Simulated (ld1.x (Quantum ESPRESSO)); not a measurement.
u(r) = r·R(r): atom against pseudo-atom (Ra (Z = 88))

Columns: radius, all-electron u(r) and pseudo u(r) of the 7s shell (level -3.42 eV) of radium in the configuration [Xe] 4f14 5d10 6s2 6p6 6d0 7s2 7p0; LDA (PZ), scalar-relativistic, TM scheme, ld1.x (Quantum ESPRESSO) 7.5.

```tsv
r (bohr)	all-electron	pseudo
0.210	-0.0656	0.0092
0.420	0.0483	0.0190
0.630	0.1524	0.0301
0.840	-0.0047	0.0433
1.050	-0.1745	0.0594
1.260	-0.2516	0.0794
1.470	-0.2370	0.1042
1.680	-0.1618	0.1347
1.890	-0.0566	0.1716
2.100	0.0569	0.2146
2.310	0.1652	0.2630
2.520	0.2611	0.3146
2.730	0.3414	0.3666
2.940	0.4057	0.4153
3.150	0.4548	0.4574
3.360	0.4901	0.4905
3.570	0.5135	0.5135
3.780	0.5267	0.5266
3.990	0.5314	0.5314
4.200	0.5290	0.5290
4.410	0.5210	0.5210
4.620	0.5084	0.5084
4.830	0.4923	0.4923
5.040	0.4735	0.4735
5.250	0.4528	0.4528
5.460	0.4308	0.4308
```

Problem. How many radial nodes do the two functions have?

Solution. The all-electron 7s function has n − l − 1 = 6 (the table is too coarse to show those close to the nucleus); the pseudo-wave has 0, since the states of the same l below it are removed with the core.

Problem. At about which radius was the pseudo-wave matched?

Solution. 4.20 bohr. The columns agree to 0.0005 from 3.36 bohr on; several derivatives are matched, so the curves merge somewhat inside the radius.

Problem. Is the pseudo-wave norm-conserving?

Solution. Yes: the TM scheme keeps the norm inside the radius equal to the all-electron one, which fixes the energy derivative of the logarithmic derivative at the level.

The calculation behind this took 3.4 s of wall time on one thread (processor not recorded).
